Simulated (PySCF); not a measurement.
[Ac(CO3)]+ at several levels of theory

Computed with PySCF 2.14.0 (density fitting, no spin-orbit coupling) at the geometry relaxed with BP86:

```xyz
5
[Ac(CO3)]+ (singlet)
Ac    0.0000    0.0000   -0.2923
O     1.1242    0.0000    1.5887
O    -1.1242    0.0000    1.5887
C     0.0000    0.0000    2.4245
O     0.0000    0.0000    3.6147
```

| level | basis | state | HOMO (eV) | gap (eV) | charge on Ac1 (e) | population of f-type functions on Ac1 (core shells left out) | dipole about the centre of mass (D) | largest force component (eV/Å) |
| --- | --- | --- | --- | --- | --- | --- | --- | --- |
| BP86 | Ac Stuttgart RSC 1997 with ECP60, O def2-SVP, C def2-SVP | singlet | -10.48 | 2.30 | 1.43 | 0.35 | 10.51 | 0.01 |
| revPBE | the same | singlet | -10.30 | 2.09 | 1.42 | 0.35 | 10.46 | 0.18 |
| B3LYP | the same | singlet | -11.61 | 3.67 | 1.52 | 0.33 | 11.27 | 1.13 |
| BLYP | the same | singlet | -10.21 | 1.89 | 1.39 | 0.35 | 10.42 | 0.54 |
| BP86 | Ac Stuttgart RSC 1997 with ECP60, O def2-TZVP, C def2-TZVP | singlet | -10.49 | 2.32 | 1.59 | 0.32 | 10.61 | 0.35 |
| BP86 | Ac cc-pVDZ-X2C, O x2c-SVPall, C x2c-SVPall | singlet | -10.38 | 2.29 | 1.45 | 0.32 | 10.52 | 0.45 |

Charges are Mulliken's, which hang on the basis. The relaxation used the grid (50, 194), these runs (75, 302) or, all-electron (x2c bases, spin-free X2C Hamiltonian), (99, 590).

Q: What does wB97X with Ac Stuttgart RSC 1997 with ECP60, O def2-SVP, C def2-SVP give here?

A: state singlet, HOMO (eV) -14.22, gap (eV) 8.63, charge on Ac1 (e) 1.60, population of f-type functions on Ac1 (core shells left out) 0.32, dipole about the centre of mass (D) 12.01, largest force component (eV/Å) 1.54. Time: 8.8 s on 4 threads of Intel(R) Xeon(R) Platinum 8375C CPU @ 2.90GHz (Ice Lake) (shared host), from an already converged density.

In the first row's basis the gap widens with exact exchange: 1.9 to 2.3 eV for BLYP, revPBE, BP86 (none); 3.7 eV for B3LYP (a fixed share); 8.6 eV for wB97X (rising or full at long range).
